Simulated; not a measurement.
Input (wB97X-V/def2-TZVPD):

Input:
```yaml
crystal:
  periodic: [false, false, false]
  atoms:
    - {symbol: Rb, position_ang: [-0.00000000, -0.00000000, -1.92032908]}
    - {symbol: I, position_ang: [0.00000000, 0.00000000, 1.34060710]}
basis:
  gaussian:
    orbitals: def2-TZVPD
hamiltonian:
  xc: {name: wB97X-V}
total_charge: -1
magnetization: {spin_polarized: true, initial_magnetization: 1}
```

Output:

```
Functional definition: wB97X-V
integrals: 0.06 GiB planned
767 factors; their error is unknown
integrals: 0.09 GiB planned
284 factors; integrals over basis functions are off by at most 4.0e-5 eV
mean field: 0.67 GiB planned
mean field evaluation 1: about -8758.4749 eV, gradient 9.6e0 eV
mean field evaluation 2: about -8758.8028 eV, gradient 6.9e0 eV
mean field evaluation 4: about -8758.9657 eV, gradient 3.3e-1 eV
mean field evaluation 8: about -8759.1348 eV, gradient 3.0e-1 eV
mean field evaluation 16: about -8759.1355 eV, gradient 8.1e-4 eV
mean field evaluation 32: about -8759.1355 eV, gradient 2.4e-5 eV
mean field -8759.13554659 eV, -321.8922941818 hartree, gradient 2.4e-5 eV, S^2 0.750172; 3 other end points of the search recorded, 0 dependent functions left out
reference -8759.13554864 eV, -321.8922942572 hartree; 18, 17 occupied and 74, 75 virtual orbitals, 767 factors
Total energy: -8759.13554864 eV, -321.8922942572 hartree
```

This state (charge -1, doublet) is run at the relaxed geometry of the species with charge 0 and multiplicity 1.
